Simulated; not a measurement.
Mean bond length (Å) of eight compounds of closed-shell metals: PBE-D3(BJ) beside B3LYP-D3(BJ), computed with an electronic-structure code for isolated molecules in the bases named; differences from unrounded values. The eight are the first of their class met in an unordered collection, after screening for sound electronic states; none was chosen by its value. Each level has its own optimised geometry.

```
molecule                                                                                                                                         basis  B3LYP-D3(BJ)  PBE-D3(BJ)  difference
--------------------------------------------------------------------------------------------------------------------------------------------  --------  ------------  ----------  ----------
Zn(F)(Et) (C2H5FZn), SMILES [CH2](C)[Zn][F]                                                                                                   def2-SVP         1.343       1.348       0.004
Al(H)(OH)2(AsH3) (AlAsH₆O₂), SMILES [AsH3].[OH][AlH][OH] (of its parts, which are bonded in the computed structure), neutral, multiplicity 1  def2-SVP         1.585       1.592       0.007
Ga(H)2(Me)(NH3) (CH₈GaN), SMILES N.[CH3][GaH2] (of its parts, which are bonded in the computed structure), neutral, multiplicity 1            def2-SVP         1.374       1.379       0.005
Al(CF3)(OH)2 (CH2AlF3O2), SMILES [OH][Al]([C](F)(F)F)[OH]                                                                                     def2-SVP         1.421           ?           ?
Al(vinyl)(OH)2 (C2H5AlO2), SMILES C=[CH][Al]([OH])[OH]                                                                                        def2-SVP         1.322           ?           ?
Ga(H)2(F)(AsH3) (AsFGaH5), SMILES [AsH3].[F][GaH2] (of its parts, which are bonded in the computed structure), neutral, multiplicity 1        def2-SVP         1.745           ?           ?
Ga(F)(Cl)(Et) (C2H5ClFGa), SMILES C[CH2][Ga]([F])[Cl]                                                                                         def2-SVP         1.436       1.442       0.006
Mg(Me)(Et) (C₃H₈Mg), SMILES C[CH2][Mg][CH3]                                                                                                   def2-SVP         1.328       1.335       0.007
```

### Question
What belongs in the gaps? (Estimate from the structure and the level; the computed values follow.)

### Answer

- Al(CF3)(OH)2 (CH2AlF3O2), SMILES [OH][Al]([C](F)(F)F)[OH], PBE-D3(BJ): 1.432
- Al(CF3)(OH)2 (CH2AlF3O2), SMILES [OH][Al]([C](F)(F)F)[OH], difference: 0.011
- Al(vinyl)(OH)2 (C2H5AlO2), SMILES C=[CH][Al]([OH])[OH], PBE-D3(BJ): 1.331
- Al(vinyl)(OH)2 (C2H5AlO2), SMILES C=[CH][Al]([OH])[OH], difference: 0.010
- Ga(H)2(F)(AsH3) (AsFGaH5), SMILES [AsH3].[F][GaH2] (of its parts, which are bonded in the computed structure), neutral, multiplicity 1, PBE-D3(BJ): 1.748
- Ga(H)2(F)(AsH3) (AsFGaH5), SMILES [AsH3].[F][GaH2] (of its parts, which are bonded in the computed structure), neutral, multiplicity 1, difference: 0.003

PBE-D3(BJ) lies below B3LYP-D3(BJ) in 0 and above it in 8 of the eight; the mean signed difference is 0.007 and the largest 0.011 Å.
